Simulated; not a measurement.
Reaction (redistribution): `C[O][Mg][Br]` + `[F][Cd][F]` → `C[O][Mg][F]` + `[F][Cd][Br]`

Gas-phase electronic energies from the program, PBE0-D4/def2-TZVP geometries. CBS: MP2 limit from def2 TZ/QZ plus the TZ coupled-cluster correction, frozen cores. DFT in def2-TZVPP. HSE06 is defined as in plane-wave codes. Elements past krypton have def2 core potentials. For Br, Cd, Mg outer-core shells are correlated without core-valence functions, which leaves a few kJ/mol of doubt a bond. Scalar relativity is left out up to krypton. Each species was taken in one conformer, which may not be the lowest.

Q: Is it downhill or uphill in electronic energy at CCSD(T)/CBS, and by how much? (Estimate.)

A: The calculation gave: Downhill: ΔE = -84.3 kJ/mol.

Q: What do these levels give: LDA (SPW92), r2SCANh-D4, HSE06, RPA@PBE/def2-TZVPP, CCSD/def2-SVP, HF/def2-TZVPP? (An estimate is asked.)

A: the program gave: LDA (SPW92) -80.6, r2SCANh-D4 -77.5, HSE06 -79.9, RPA@PBE/def2-TZVPP -73.4, CCSD/def2-SVP -93.8, HF/def2-TZVPP -79.4 kJ/mol.

Largest T1 diagnostic among the species: 0.018.

From PBE to PBE0 (25 % exact exchange), in def2-TZVPP and without D4, ΔE moves by −3.9 kJ/mol. Leaving LDA and LC-ωPBE aside and taking each functional with its dispersion term where it has one, the values, not all of them listed here, spread over 11.8 kJ/mol, from BHLYP-D4 to B97M-V. LDA lies −4.4 kJ/mol from PBE without D4.

Wall times of runs on species here (3 to 7 atoms): LC-wPBE/def2-TZVPP single point, 0.85 s on 4 threads; CCSD(T)/def2-SVP single point (4 runs), 1.1 to 8 s each on 2 to 4 threads; B97M-V/def2-TZVPP single point (4 runs), 2.4 to 12 s each on 2 to 4 threads; PBE0-D4/def2-TZVP vibrational analysis (4 runs), 14 s to 2.1 min each on 2 to 4 threads. The processor was Arm Neoverse V2 (where recorded). Some hosts were shared, and the program was a development build.
